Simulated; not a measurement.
A set of 12 reactions (silylene extrusion), with CCSD(T)/CBS values in kJ/mol:

| reaction | ΔE |
| --- | --- |
| `CB(F)[SiH2]O` → `CBF` + `O[SiH]` | 148.3 |
| `BB[SiH2]C` → `BB` + `C[SiH]` | 228.7 |
| `[SiH3][O+]([SiH3])[InH3-]` → `[SiH3][OH+][InH3-]` + `[SiH2]` | 333.8 |
| `CC[SiH2]O` → `CCO` + `[SiH2]` | 402.3 |
| `O[SiH2]C[SiH](O)Cl` → `C[SiH2]O` + `O[Si]Cl` | 167.2 |
| `N[Si@H](F)[Si@@H](N)F` → `N[SiH2]F` + `N[Si]F` | 113.9 |
| `O[SiH](O)N[SiH](Cl)Cl` → `Cl[Si]Cl` + `N[SiH](O)O` | 224.2 |
| `CC[SiH2]O` → `CC` + `O[SiH]` | 178.6 |
| `C[SiH](O)Br` → CH₄ + `O[Si]Br` | 135.8 |
| `[NH2][GeH2][NH][SiH](N)F` → `[NH2][GeH2][NH2]` + `N[Si]F` | 227.7 |
| `C[Si](N)(F)Cl` → `F[Si]Cl` + CH₃NH₂ | 317.9 |
| `O[SiH2]C[SiH](O)Cl` → `OC[SiH2]O` + `[SiH]Cl` | 450.2 |

Calculated with an electronic-structure code (gas phase, PBE0-D4/def2-TZVP geometries, no zero-point term in ΔE). CCSD(T)/CBS adds triple-zeta CCSD(T) − MP2 to the extrapolated MP2 energy (def2 sets, frozen cores). This one scheme is used for every species. DFT in def2-TZVPP. B3LYP here is the variant with VWN-RPA as its local correlation; programs differ in this. Elements past krypton have def2 core potentials. For Br, Ge, In outer-core shells are correlated without core-valence functions, which leaves a few kJ/mol of doubt a bond. Scalar relativity is left out up to krypton. Each species was taken in one conformer, which may not be the lowest.

Q: Give the mean, mean absolute and largest difference (level minus CCSD(T)/CBS, kJ/mol) for: PBE-D4, r2SCAN-D4, B3LYP-D4, ωB97X-V, ωB97M-V, PBE, HF/def2-TZVPP, MP2/def2-TZVPP, SCS-MP2/def2-TZVPP, MP2/def2-QZVPP, SCS-MP2/def2-QZVPP, HF/CBS(def2), MP2/CBS(def2), CCSD/CBS(def2). (Estimate.)

A: The calculation gave: 
```
             level   mean  mean absolute  largest
            PBE-D4   -9.9           14.1    -22.5
         r2SCAN-D4   13.3           13.3     24.2
          B3LYP-D4  -10.3           10.3    -17.6
           ωB97X-V    6.6            6.6     11.2
           ωB97M-V   -9.0            9.0    -11.7
               PBE  -21.3           22.3    -37.9
     HF/def2-TZVPP  -14.7           14.7    -29.0
    MP2/def2-TZVPP   11.5           11.5     22.3
SCS-MP2/def2-TZVPP   -0.4            2.6     -6.3
    MP2/def2-QZVPP   15.0           15.0     26.8
SCS-MP2/def2-QZVPP    3.5            4.5      9.0
      HF/CBS(def2)  -14.3           14.3    -29.1
     MP2/CBS(def2)   17.5           17.5     29.8
    CCSD/CBS(def2)   -1.9            2.1     -5.3
```

The largest T1 diagnostic in the set is 0.016, for `O[SiH]` (customary mark 0.02).

CCSD(T)/CBS is a level of theory with its own doubt, and the functionals carry their triple-zeta basis error, so these figures describe this set and don't rank the functionals.

Wall times of runs on species here (3 to 14 atoms): PBE0-D4/def2-TZVPP single point (31 runs), 0.25 to 20 s each on 2 to 4 threads, plus one NVIDIA H100 GPU for 4 of the runs; B3LYP-D4/def2-TZVPP single point (31 runs), 0.3 to 25 s each on 2 to 4 threads, plus one NVIDIA H100 GPU for 4 of the runs; B97M-V/def2-TZVPP single point (26 runs), 0.65 to 30 s each on 2 to 4 threads; MP2/def2-QZVPP single point (18 runs), 3.2 s to 1.9 min each on 2 to 4 threads, plus one NVIDIA H100 GPU for 4 of the runs; PBE0-D4/def2-TZVP relaxation (31 runs), 0.85 s to 2.9 min each on 2 to 4 threads, plus one NVIDIA H100 GPU for 4 of the runs; PBE0-D4/def2-TZVP vibrational analysis (26 runs), 0.9 s to 11 min each on 2 to 4 threads. They ran on various AMD EPYC, Arm Neoverse and Intel Xeon processors (where recorded). Some hosts and some GPUs were shared with other jobs. The program was a development build.
